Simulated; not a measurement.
All-electron atom: Rg in [Rn] 5f14 6d8.25 7s1 7p1.75 (fractional occupations, a model configuration). All-electron calculation, Dirac Kohn-Sham, LDA (Slater exchange, Perdew-Wang correlation), spin-unpolarised, spherical densities, point nucleus; open shells are shared between the two j in proportion to 2j + 1. Program: a radial shooting solver on a logarithmic mesh with Libxc functionals.

Spin-orbit splittings of the eigenvalues, e(l+1/2) - e(l-1/2), with zeta = 2 splitting/(2l+1) and mean radii in bohr:

| shell | occ. | splitting (eV) | zeta (eV) | <r> j=l-1/2 | <r> j=l+1/2 |
|---|---|---|---|---|---|
| 2p | 6 | 10340 | 6896 | 0.03182 | 0.04509 |
| 3p | 6 | 2497 | 1665 | 0.1003 | 0.1239 |
| 3d | 10 | 429.1 | 171.6 | 0.1056 | 0.1121 |
| 4p | 6 | 708.7 | 472.5 | 0.2283 | 0.2718 |
| 4d | 10 | 114.8 | 45.92 | 0.2632 | 0.2747 |
| 4f | 14 | 33.64 | 9.612 | 0.2541 | 0.2595 |
| 5p | 6 | 202.1 | 134.7 | 0.4691 | 0.5554 |
| 5d | 10 | 28.53 | 11.41 | 0.5889 | 0.6150 |
| 5f | 14 | 5.836 | 1.667 | 0.7232 | 0.7410 |
| 6p | 6 | 40.79 | 27.20 | 1.019 | 1.257 |
| 6d | 8.25 | 3.069 | 1.228 | 1.674 | 1.810 |
| 7p | 1.75 | 2.966 | 1.977 | 3.051 | 4.278 |

The calculation behind this took 0.27 s of wall time on one thread (processor not recorded).
